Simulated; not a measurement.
Level of theory: the program with frozen-core CCSD(T)/def2-SVP // B3LYP-D3(BJ)/def2-SVP.

Input:
```yaml
crystal:
  periodic: [false, false, false]
  atoms:
    - { symbol: B, position_ang: [0.888135, -0.001342, 0.003224] }
    - { symbol: B, position_ang: [-0.888109, 0.001369, -0.003194] }
    - { symbol: H, position_ang: [-0.003557, -0.000226, 0.987823] }
    - { symbol: H, position_ang: [0.003582, 0.000239, -0.987795] }
    - { symbol: H, position_ang: [1.473232, 1.047823, 0.00558] }
    - { symbol: H, position_ang: [1.470036, -1.052284, 0.005075] }
    - { symbol: H, position_ang: [-1.470005, 1.052314, -0.005054] }
    - { symbol: H, position_ang: [-1.473214, -1.047793, -0.005559] }
basis:
  gaussian: { orbitals: def2-SVP }
correlation:
  method: ccsd_t
```

Output:

```
Functional definition: HF
598 factors; integrals over basis functions are off by at most 1.0e-3 eV
mean field evaluation 1: about -1435.0510 eV, gradient 1.6e1 eV
mean field evaluation 2: about -1435.0518 eV, gradient 1.6e1 eV
mean field evaluation 4: about -1436.1765 eV, gradient 5.1e-1 eV
mean field evaluation 8: about -1436.1778 eV, gradient 1.2e-6 eV
mean field -1436.17782915 eV, -52.7785617450 hartree, gradient 1.3e-6 eV, S^2 0.000000; 0 other end points of the search recorded, 0 dependent functions left out
2 core orbitals not correlated
reference -1436.17782915 eV, -52.7785617450 hartree; 6, 6 occupied and 50, 50 virtual orbitals, 598 factors
second order -5.88180399 eV of doubles, -0.00000000 eV of singles
cycle   1  -6.73103533 eV  change   -8.5e-1 eV  update   6.0e-2
cycle   2  -6.99438561 eV  change   -2.6e-1 eV  update   1.8e-2
cycle   3  -7.00607692 eV  change   -1.2e-2 eV  update   3.6e-3
cycle   4  -7.00504922 eV  change    1.0e-3 eV  update   1.0e-3
cycle   5  -7.00478009 eV  change    2.7e-4 eV  update   2.6e-4
cycle   6  -7.00479113 eV  change   -1.1e-5 eV  update   6.9e-5
cycle   7  -7.00480108 eV  change   -9.9e-6 eV  update   1.7e-5
cycle   8  -7.00480073 eV  change    3.5e-7 eV  update   4.4e-6
perturbative correction -0.16988429 eV, -0.0062431325 hartree
Total energy: -1443.35251417 eV, -53.0422265564 hartree
```

Cost: around 2.3 core-seconds (rough).
